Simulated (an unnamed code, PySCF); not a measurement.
This unnamed-code input computes a B3LYP/def2-TZVPD energy:

Unnamed-code input:
```yaml
crystal:
  periodic: [false, false, false]
  atoms:
    - {symbol: C, position_ang: [-0.98678709, -1.03445055, -0.57141911]}
    - {symbol: C, position_ang: [0.23494324, -0.12708349, -0.53220193]}
    - {symbol: C, position_ang: [1.51139652, -0.86176702, -0.09731089]}
    - {symbol: C, position_ang: [0.03264477, 1.07922693, 0.35474154]}
    - {symbol: O, position_ang: [-0.96096491, 1.32087294, 0.98859726]}
    - {symbol: H, position_ang: [-1.18955169, -1.44910212, 0.41713847]}
    - {symbol: H, position_ang: [-1.87546212, -0.48709159, -0.88436886]}
    - {symbol: H, position_ang: [-0.82498958, -1.86191599, -1.26379133]}
    - {symbol: H, position_ang: [0.42112651, 0.28673450, -1.53365566]}
    - {symbol: H, position_ang: [1.74532745, -1.66297410, -0.79889901]}
    - {symbol: H, position_ang: [2.37033770, -0.18884560, -0.05706659]}
    - {symbol: H, position_ang: [1.38122391, -1.30610074, 0.89168198]}
    - {symbol: H, position_ang: [0.90652256, 1.76675683, 0.39732543]}
basis:
  gaussian:
    orbitals: def2-TZVPD
hamiltonian:
  xc: {name: B3LYP}
output: {forces: true}
```

Task: Write an input for the same energy in PySCF and say what it gives.

Result: 
```python
from pyscf import gto, scf, dft

mol = gto.M(
    atom='''
    C    -0.98678709   -1.03445055   -0.57141911
    C     0.23494324   -0.12708349   -0.53220193
    C     1.51139652   -0.86176702   -0.09731089
    C     0.03264477    1.07922693    0.35474154
    O    -0.96096491    1.32087294    0.98859726
    H    -1.18955169   -1.44910212    0.41713847
    H    -1.87546212   -0.48709159   -0.88436886
    H    -0.82498958   -1.86191599   -1.26379133
    H     0.42112651    0.28673450   -1.53365566
    H     1.74532745   -1.66297410   -0.79889901
    H     2.37033770   -0.18884560   -0.05706659
    H     1.38122391   -1.30610074    0.89168198
    H     0.90652256    1.76675683    0.39732543
    ''',
    basis='def2-tzvpd',
    charge=0,
    spin=0,
    verbose=4,
)

mf = dft.RKS(mol, xc='b3lyp').density_fit(auxbasis='def2-universal-jkfit')
mf.grids.level = 3
mf.conv_tol = 1e-9
mf.max_cycle = 100
mf.max_memory = 1500
mf.kernel()
if not mf.converged:
    mf = mf.newton()
    mf.kernel(mf.make_rdm1())
mf.analyze()
```
It gives -232.55677 Eh, and the unnamed code -232.55666 Eh, a difference of 0.11 mEh, from the treatment of integrals and grids.
